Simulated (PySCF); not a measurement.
Identify the unknown among the candidates.

All candidates are C5H6O2.

| technique | computed result |
| --- | --- |
| Dipole | 0.96 D [CAM-B3LYP/def2-SVPD] |
| 1H NMR | chemical shifts (computed TMS as zero) by class: 6.95 (1 H), 6.60 (1 H), 5.54 (1 H), 4.05 (3 H) ppm [GIAO PBE0/pcSseg-1] |
| 13C NMR | chemical shifts (computed TMS as zero) by class: 168.1 (1 C), 135.1 (1 C), 119.4 (1 C), 88.2 (1 C), 56.1 (1 C) ppm [GIAO PBE0/pcSseg-1] |
| UV, first state | lowest singlet excitation: 5.70 eV (218 nm, f = 0.001) [TDDFT CAM-B3LYP/def2-SVPD] |
| Polarisability | 64.2 au [CAM-B3LYP/def2-SVPD] |
| Rotational structure | rotational constants A, B, C: 7.594, 2.190, 1.718 GHz [GFN2-xTB] |

Gas-phase values; electronic properties from PySCF, density fitting. Levels stand in brackets. The structure is a single GFN2-xTB conformer in the gas phase; no vibrational or solvent corrections. Each NMR value is the plain mean over a class of atoms that symmetry, rotation or inversion makes alike.

Question: Which candidate is it?
A. `OCc1ccco1`
B. `C=CCC(=O)C=O`
C. `COc1ccoc1`
D. `COc1ccco1`
E. `OCc1ccoc1`

Answer: D. It is `COc1ccco1`. Numbering: `[CH3:1][O:2][c:3]1[cH:4][cH:5][cH:6][o:7]1`. Its formula, C5H6O2, gives 3 degrees of unsaturation: 1 ring and 2 π bonds in the structure found (Kekulé form). 5 carbons fall into 5 classes; from least to most shielded: aromatic carbon bearing oxygen [C3] (168.1 ppm), aromatic CH next to a ring oxygen [C6] (135.1 ppm), aromatic CH carbon [C5] (119.4 ppm), aromatic CH carbon [C4] (88.2 ppm), methoxy carbon [C1] (56.1 ppm). Hydrogen classes from least to most shielded: 1 H on an aromatic CH next to a ring oxygen, C6 (6.95 ppm), 1 H on an aromatic CH carbon, C5 (6.60 ppm), 1 H on an aromatic CH carbon, C4 (5.54 ppm), 3 H on a methoxy carbon, C1 (4.05 ppm). The optimised geometry has point group Cs and is an asymmetric top.

The others, at the same levels:
- `C=CCC(=O)C=O` fails: its computed 13C shifts are 202.9 (1 C), 197.6 (1 C), 139.1 (1 C), 125.7 (1 C), 46.7 (1 C) ppm, 1H shifts are 9.31 (1 H), 6.51 (1 H), 5.57 (1 H), 5.48 (1 H), 3.61 (2 H) ppm and rotational constant A is 5.437 GHz (against 7.594 GHz).
- `OCc1ccoc1` fails: its computed 13C shifts are 147.9 (1 C), 147.1 (1 C), 133.7 (1 C), 117.3 (1 C), 61.1 (1 C) ppm, 1H shifts are 7.69 (1 H), 7.52 (1 H), 6.61 (1 H), 4.84 (2 H), 0.22 (1 H) ppm and rotational constant A is 7.111 GHz (against 7.594 GHz).
- `OCc1ccco1` fails: its computed 13C shifts are 161.4 (1 C), 146.9 (1 C), 117.5 (1 C), 114.7 (1 C), 63.3 (1 C) ppm, 1H shifts are 7.51 (1 H), 6.62 (1 H), 6.53 (1 H), 4.91 (2 H), 0.80 (1 H) ppm and rotational constant A is 7.096 GHz (against 7.594 GHz).
- `COc1ccoc1` fails: its computed lowest singlet excitation is 6.06 eV (205 nm, f = 0.111) (against 5.70 eV) and smallest rotational constant is 1.627 GHz (against 1.718 GHz).

Each candidate is one conformer, not necessarily the lowest. Dipoles, sizes and rotational constants follow the conformer. The torsions of the flexible species, by atom-mapped SMILES:
- `[CH3:1][O:2][c:3]1[cH:4][cH:5][cH:6][o:7]1`: C1–O2–C3–C4 180°
- `[CH2:1]=[CH:2][CH2:3][C:4](=[O:5])[CH:6]=[O:7]`: C1–C2–C3–C4 127°, C2–C3–C4–O5 7°, C3–C4–C6–O7 -5°
- `[OH:1][CH2:2][c:3]1[cH:4][cH:5][o:6][cH:7]1`: O1–C2–C3–C4 -86°, H–O1–C2–C3 54°
- `[OH:1][CH2:2][c:3]1[cH:4][cH:5][cH:6][o:7]1`: O1–C2–C3–C4 -114°, H–O1–C2–C3 -55°
- `[CH3:1][O:2][c:3]1[cH:4][cH:5][o:6][cH:7]1`: C1–O2–C3–C4 -178°

Wall time of the runs with 13 atoms in the input: PBE0/pcSseg-1 NMR shielding (4 runs), 9.2 to 21 s each; TDDFT CAM-B3LYP/def2-SVPD (2 runs), 23 to 35 s each. They ran on one thread (processor not recorded). Each time covers all that its run computed.
